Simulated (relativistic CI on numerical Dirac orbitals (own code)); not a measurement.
**Energy levels of Ds XXIII**

Calculated at this level of theory: Dirac-Coulomb-Breit CI, KLI orbitals optimised for each configuration, model QED (radiative potential, 1s self-energy scaled to tabulated hydrogen-like ionisation energies), unscaled Slater integrals (own radial code, finite nucleus).

CI space (outside the closed core [Kr] 4d10 4f14 5p6 5d10): 5s2 5f8 6s2, 5s2 5f10, 5s2 5f9 6s, 5s2 5f7 6s2 7s, 5s 5f9 6s2, 5s 5f10 6s, 5f10 6s2. The list is cut by size and lacks configurations that can hold low levels.

The lowest level is 5s2 5f8 6s2 7F_6, with 35 % of that term; Hund's rules for 5s2 5f8 6s2 give 7F with J = 6, in agreement.

```tsv
No.	Configuration	Term	J	E (cm⁻¹)	%	Next component (%)	Landé g	jj configuration (%)
1	5s2 5f8 6s2	7F	6	0.0	35	34 5G	1.318	5f7/2^2 (72)
2	5s2 5f8 6s2	5D	4	7207.9	29	22 3F	1.305	5f7/2^2 (81)
3	5s2 5f8 6s2	3P	2	23035.9	24	23 5D	1.338	5f7/2^2 (71)
4	5s2 5f8 6s2	7F	5	30744.5	56	24 5G	1.385	5f5/2^5 5f7/2^3 (75)
5	5s2 5f8 6s2	7F	3	37075.0	41	25 5D	1.368	5f5/2^5 5f7/2^3 (79)
6	5s2 5f8 6s2	5D	0	38931.3	33	28 7F		5f7/2^2 (42)
7	5s2 5f8 6s2	7F	6	39936.4	30	19 3K	1.130	5f5/2^5 5f7/2^3 (62)
8	5s2 5f8 6s2	7F	1	45637.7	44	35 5D	1.370	5f5/2^5 5f7/2^3 (72)
9	5s2 5f8 6s2	3H	4	51947.7	21	17 7F	1.103	5f5/2^5 5f7/2^3 (71)
10	5s2 5f8 6s2	5L	10	57223.8	41	37 3M	1.114	5f5/2^5 5f7/2^3 (92)
11	5s2 5f8 6s2	3I	7	57932.1	24	22 5H	1.109	5f5/2^5 5f7/2^3 (96)
12	5s2 5f8 6s2	5H	5	63838.9	21	16 3H	1.112	5f5/2^5 5f7/2^3 (86)
13	5s2 5f8 6s2	3K	8	64662.8	30	21 5I	1.105	5f5/2^5 5f7/2^3 (90)
14	5s2 5f8 6s2	5G	3	67779.2	22	19 3G	0.947	5f5/2^5 5f7/2^3 (83)
15	5s2 5f8 6s2	5L	9	68052.8	28	26 5K	1.114	5f5/2^5 5f7/2^3 (85)
16	5s2 5f8 6s2	3H	6	70790.2	24	15 3I	1.074	5f5/2^5 5f7/2^3 (86)
17	5s2 5f8 6s2	5G	5	70980.4	23	21 3H	1.146	5f5/2^5 5f7/2^3 (94)
18	5s2 5f8 6s2	7F	4	71626.8	46	23 5D	1.374	5f5/2^4 5f7/2^4 (71)
19	5s2 5f8 6s2	3F	2	72231.3	31	24 5G	0.883	5f5/2^5 5f7/2^3 (53)
20	5s2 5f8 6s2	7F	2	75968.8	27	18 5G	1.184	5f5/2^4 5f7/2^4 (49)
21	5s2 5f8 6s2	3I	7	77061.5	28	21 3K	1.089	5f5/2^5 5f7/2^3 (90)
22	5s2 5f8 6s2	5D	3	82826.5	32	16 5P	1.339	5f5/2^5 5f7/2^3 (80)
23	5s2 5f8 6s2	3H	6	83431.5	19	15 5L	1.087	5f5/2^4 5f7/2^4 (49)
24	5s2 5f8 6s2	5F	4	83470.3	26	20 5D	1.248	5f5/2^5 5f7/2^3 (59)
25	5s2 5f8 6s2	5P	2	84850.9	22	17 3P	1.469	5f5/2^5 5f7/2^3 (77)
26	5s2 5f8 6s2	7F	0	87242.1	44	27 3P		5f5/2^4 5f7/2^4 (63)
27	5s2 5f8 6s2	3H	5	87398.6	24	19 7F	1.156	5f5/2^4 5f7/2^4 (47)
28	5s2 5f8 6s2	3H	4	87846.4	34	17 5H	0.908	5f5/2^5 5f7/2^3 (81)
29	5s2 5f8 6s2	3K	8	90060.3	33	26 5K	1.100	5f5/2^5 5f7/2^3 (80)
30	5s2 5f8 6s2	5G	6	90178.5	26	21 3H	1.169	5f5/2^5 5f7/2^3 (52)
```

Energies count from the lowest computed level. Filled j subshells are mostly left out of the jj labels.

The mean weight of the leading LS term, summed over parents, in these 30 levels is 31 %, and that of the leading jj configuration (from the same eigenvectors) 73 %, so jj coupling describes them better and the LS labels are nominal.

At this charge energies of transitions that change n are usually good to better than 1 %, and those within a shell (Δn = 0) to a few per cent. Terms inside the open d or f shell come out 10 to 20 % too wide with unscaled integrals.

LS names give the leading component of a level, which can be under half, so a name can repeat, a term be missing and a line seem to break the LS rules.

The run behind this took 1 s of wall time on one thread (processor not recorded).
